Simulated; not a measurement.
Values are calculated unless marked as measured or tabulated.
Task: Coulomb parameter of the 6d shell of neutral dubnium in the model configuration [Rn] 5f14 6d1.5 7s2 7p1.5, as a second difference U = [E(n + 0.5) + E(n - 0.5) - 2 E(n)] / (0.5)^2 with all orbitals relaxed. "Bare": the charge of the atom changes with n. "Screened": the 7p shell takes up the change at fixed total charge, which measures U(6d,6d) + U(7p,7p) - 2 U(6d,7p). Level of theory: Dirac Kohn-Sham, PBEsol, spin-unpolarised, spherical densities, finite nucleus; open shells are shared between the two j in proportion to 2j + 1; Fermi nuclear charge, rms radius 5.96 fm (estimated from 0.836 A^(1/3) + 0.57 fm) (a radial shooting solver on a logarithmic mesh with Libxc functionals). Estimate both.

Result: U(bare) = 7.217 eV, U(screened by 7p) = 1.254 eV. The step up makes a negative ion, whose loosely bound charge lowers the bare value.

Timing: 5 timed runs behind this took 0.32 to 0.33 s of wall time each (median 0.32 s), on one thread (processor not recorded).
